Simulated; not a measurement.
Ideal-gas functions of `[CH3][Y]([OH])[F]` at 800 K and 1 bar, from a frequency run at PBE0-D4/def2-TZVP.

Molar mass 139.95 g/mol, point group C1 (symmetry number 1), electronic degeneracy 1, moments of inertia 120.906, 125.476, 236.879 u Å². Harmonic wavenumbers (cm⁻¹, unscaled): 32, 45, 118, 132, 282, 384, 434, 443, 460, 575, 638, 1155, 1426, 1427, 2994, 3063, 3077, 3995.

Use S(trans) = R[1.5 ln M + 2.5 ln T − 1.1517]; rotational temperatures θ = 24.2544 K / I; S(rot) = R[ln(√π/σ · √(T³/θAθBθC)) + 1.5]; for each mode x = 1.438777 ν̃/T, S = R[x/(eˣ − 1) − ln(1 − e⁻ˣ)] and H = RT x/(eˣ − 1); 1 cm⁻¹ = 0.0119627 kJ/mol; R = 8.31446 J/(mol·K).

**Question.** By hand: the entropy, in J/(mol·K).

**Answer.** Translation 191.0. Rotation: θ = 0.2006, 0.1933, 0.1024 K, giving 123.6. Vibration, mode by mode: 32.05, 29.22, 21.22, 20.29, 14.05, 11.56, 10.58, 10.42, 10.12, 8.40, 7.61, 3.59, 2.44, 2.44, 0.24, 0.22, 0.22, 0.05, in all 184.7. Electronic 0.0. Sum 499.3 J/(mol·K).

**Question.** By hand: H − E and G − E in kJ/mol, counted from the electronic energy.

**Answer.** Zero-point energy ½ × 20680 × 0.0119627 = 123.7; thermal vibration 60.1; translation, rotation and pV give 4 RT = 26.6. H − E = 210.4 kJ/mol, and G − E = 210.4 − 800 × 499.3/1000 = -189.0 kJ/mol.

Vibration gives 37 % of the entropy, 102.8 J/(mol·K) of it from the modes under 150 cm⁻¹: soft modes count most, and the harmonic formula is weakest for them. The sum counts one conformer and one mirror image; others add a mixing term.

Wall-clock times of runs on this molecule (8 atoms): PBE0-D4/def2-TZVP relaxation, 29 s; PBE0-D4/def2-TZVP vibrational analysis, 89 s. They ran on 2 threads (processor not recorded). The program was a development build.
